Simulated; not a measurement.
Reactions of C₆H₁₀O₂, SMILES `CCC(=O)CC(C)=O`.

Calculated with an electronic-structure code (gas phase, PBE0-D4/def2-TZVP geometries, no zero-point term in ΔE). CBS: MP2 limit from def2 TZ/QZ plus the TZ coupled-cluster correction, frozen cores. This one scheme is used for every species. Elements past krypton have def2 core potentials. For Ga, I, Ti outer-core shells are correlated without core-valence functions, which leaves a few kJ/mol of doubt a bond. Scalar relativity is left out up to krypton. One conformer a species, not always the lowest.

Q: Order these by ΔE at CCSD(T)/CBS, lowest first. (An estimate is asked.)
A. `CCC(=O)CC(C)=O` + `O[CH2][GaH2]` → `CO[CH2][GaH2]` + `CC(=O)CC(C)=O`
B. `CCC(=O)CC(C)=O` + `CI` → `CCCI` + `CC(=O)CC=O`
C. `CCC(=O)CC(C)=O` + NH₃ → `CCC(N)=O` + `CC(C)=O`
D. `CCC(=O)CC(C)=O` + BH₃ → `BCC(C)=O` + `CCC=O`
E. `CCC(=O)CC(C)=O` + `C[O][Ti]1234([F])([N](C)C)[C@H]5[C@@H]1[C@@H]2[C@@H]3[C@H]54` → `CC[C@@]12[C@H]3[C@H]4[C@H]5[C@@H]1[Ti]4532([F])([O]C)[N](C)C` + `CC(=O)CC=O`

A: C (-38.3 kJ/mol), D (-20.1 kJ/mol), E (+19.8 kJ/mol), B (+30.4 kJ/mol), A (+38.9 kJ/mol).

Largest T1 diagnostic: 0.021, for `C[O][Ti]1234([F])([N](C)C)[C@H]5[C@@H]1[C@@H]2[C@@H]3[C@H]54`.

Wall-clock times of runs on species here: PBE0-D4/def2-TZVP vibrational analysis (11 runs), 3.5 s to 3.7 min each. They ran on 2 to 8 threads of various AMD EPYC, Arm Neoverse and Intel Xeon processors (where recorded). Some shared hosts; development build.
